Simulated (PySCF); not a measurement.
Hf(C5H4B(OH)2)Cl3, C₅H₆BCl₃HfO₂ (singlet state).
SMILES: `OB(O)[c-]12->[Hf+]345([Cl])([Cl])([Cl])<-[cH]([cH]->3[cH]->41)[cH]->52`

The closed-shell ground state was solved at several levels (PySCF, density fitting, gas phase). Geometry: PBE0-D3(BJ)/def2-SVP; no solvent, vibrations or thermal averaging. Atoms past krypton carry effective core potentials; spin–orbit coupling is left out.

```csv
level,basis functions,total energy (Eh),HOMO (eV),LUMO (eV),gap (eV),dipole (D)
B3LYP/pcSseg-1 (def2-TZVP on Hf),278,-1798.4472,-7.59,-1.95,5.64,4.75
PBE0/pcSseg-1 (def2-TZVP on Hf),278,-1797.4977,-7.87,-1.80,6.07,4.83
```

Problem. What might B3LYP/def2-SVPD (330 basis functions) give for the same quantities?

Solution. Total energy -1797.8572 Eh, HOMO -7.63 eV, LUMO -2.07 eV, gap 5.56 eV, dipole 4.61 D.

Problem. Over all these levels, which gives the widest orbital gap and which the narrowest?

Solution. PBE0/pcSseg-1 (def2-TZVP on Hf) (global hybrid, 25 % exact exchange) has the widest, 6.07 eV, and B3LYP/def2-SVPD (global hybrid, 20 % exact exchange) the narrowest, 5.56 eV. Functional and basis both differ between the two, so the spread mixes both effects.

Problem. How far do the dipole and the HOMO energy spread over the levels?

Solution. The dipole runs from 4.61 to 4.83 D (mean 4.73 D) and the HOMO from -7.87 to -7.59 eV.

Wall time of the runs with 18 atoms in the input: B3LYP/pcSseg-1 Hf:def2-TZVP NMR shielding, 94 s; PBE0/pcSseg-1 Hf:def2-TZVP NMR shielding, 2.1 min; TDDFT B3LYP/def2-SVPD, 3.5 min. They ran on one thread of Arm Neoverse V1. This isn't a like-for-like benchmark. The hosts were shared with other jobs.
